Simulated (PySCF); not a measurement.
**Does the structure fit the spectrum?**

A compound C₄H₉FOSi₂ gives the data below (simulated from a calculation) and was assigned the structure `C[C@H]1OC([SiH3])=C1[SiH2]F`.

13C{1H} NMR (computed): δ 249.3 (CH), 159.6 (CH), 113.1 (C), 11.9 (CH2).

1H NMR (300 MHz, computed): δ 12.13 (t, 1H), 6.56 (m, 1H), 4.52 (m, 2H), 4.47 (s, 3H), 2.05 (t, 2H).

In vacuum, non-relativistic Hamiltonian, fast rotation and ring inversion assumed for equivalent nuclei, single conformer. NMR shieldings at PBE0/pcSseg-1/GIAO; GFN2-xTB geometry; PySCF 2.14.

δ = σ(ref) − σ, references computed at the same level: 1H, 13C against TMS.

Question: Compare with the shifts computed for the proposed structure, pairing carbons in order of shift.

Answer: Mapped SMILES: `[CH3:1][C@H:2]1[O:3][C:4]([SiH3:5])=[C:6]1[SiH2:7][F:8]`. Each H is labelled by its parent atom.

```json
{"atom": "C4", "computed for proposal": "192.4", "given list": "249.3", "difference": "-56.9"}
{"atom": "C6", "computed for proposal": "141.8", "given list": "159.6", "difference": "-17.8"}
{"atom": "C2", "computed for proposal": "92.7", "given list": "113.1", "difference": "-20.4"}
{"atom": "C1", "computed for proposal": "23.4", "given list": "11.9", "difference": "+11.5"}
```

The rms difference is 32.0 ppm and the largest -56.9 ppm at C4 (alkene carbon bearing oxygen). The carbon types in order of shift don't match either: C, C, CH, CH3 for the proposal against CH, CH, C, CH2 in the data. The proposal doesn't fit.

Question: Which isomer fits?

Answer: `InChI=1S/C4H9FOSi2/c5-1-4(7)2-8-3-6/h1,3H,2,8H2,7H3/b4-1+`.

Carbon types of the structure: 1 × C, 2 × CH, 1 × CH2, leaving 5 H on heteroatoms. δC 249.3: carbonyl carbon. δC 159.6: alkene CH; an sp2 carbon of a C=C bond. δC 113.1: fully substituted alkene carbon; an sp2 carbon of a C=C bond. δH 12.13: hydrogen on a carbonyl carbon.

Other isomers checked: CC(C(=O)F)=C([SiH3])[SiH3] (rms 38.9 ppm); COC1=C(C)[Si@@H](F)[SiH2]1 (rms 41.8 ppm).

The shifts were computed for this structure.

Splittings by 19F in the carbon and heteronuclear signals aren't shown, as no couplings were computed. Shifts are as computed. Against solution values, carbons near 30 ppm lie about +3 ppm off and those near 130 ppm about +5 ppm. Of 1211 compounds with measured shifts, 218 miss one by over three times the rms of a fit or turn the order of signals round; such compounds aren't used in these exercises. Multiplicities follow the n + 1 count of equivalent neighbours, as no J values were calculated; m marks all less simple cases, F and P coupling included.

Cost: 4 timed runs behind this (PBE0/pcSseg-1 NMR shielding; inputs of 17 atoms) took 39 to 57 s of wall time each, on one thread of various Arm Neoverse and Intel Xeon processors. The hosts were shared, so the times are rough.
